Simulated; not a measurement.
Basis sets compared for [RuCp2]+ (C₁₀H₁₀Ru⁺). Charge 1, multiplicity 2. Geometry r2SCAN-D4/def2-SVP. The program on 4 threads of Intel Xeon on a shared host; times are rough, and most runs start from earlier orbitals.

```xyz
21

Ru    0.000    0.000    0.000
C     0.341    1.220    1.842
C    -0.706    1.849    1.104
C    -0.180    2.225   -0.167
C     1.199    1.829   -0.224
C     1.524    1.204    1.028
H     0.249    0.810    2.849
H    -1.731    2.002    1.446
H    -0.740    2.714   -0.966
H     1.887    2.005   -1.052
H     2.503    0.821    1.319
C     0.718   -1.871   -1.057
C    -0.286   -1.223   -1.838
C    -1.502   -1.185   -1.073
C    -1.239   -1.813    0.192
C     0.132   -2.235    0.191
H     1.752   -2.043   -1.355
H    -0.147   -0.821   -2.844
H    -2.462   -0.787   -1.404
H    -1.962   -1.973    0.993
H     0.650   -2.728    1.015
```

In the def2 sets Ru takes a core potential; there is no spin–orbit coupling. At PBE-D4/def2-SVP, PBE-D4/def2-TZVP the gap within one spin of the charge 1 doublet nearly closes, so an electron or hole may be smeared out by delocalisation error.

| level | functions | energy (Eh) | HOMO (eV) | LUMO (eV) | wall time |
| --- | --- | --- | --- | --- | --- |
| PBE-D4/def2-SVP | 221 | -481.0419 | -10.04 | -9.90 | 17 s |
| PBE0-D4/def2-SVP | 221 | -481.0439 | -11.56 | -8.36 | 26 s |

Estimate the rows for PBE-D4/def2-TZVP (with forces), PBE0-D4/def2-TZVP.


```csv
level,functions,energy (Eh),HOMO (eV),LUMO (eV),wall time
PBE-D4/def2-TZVP (with forces),410,-481.4783,-9.96,-9.84,35 s
PBE0-D4/def2-TZVP,410,-481.4772,-11.44,-8.29,2.1 min
```
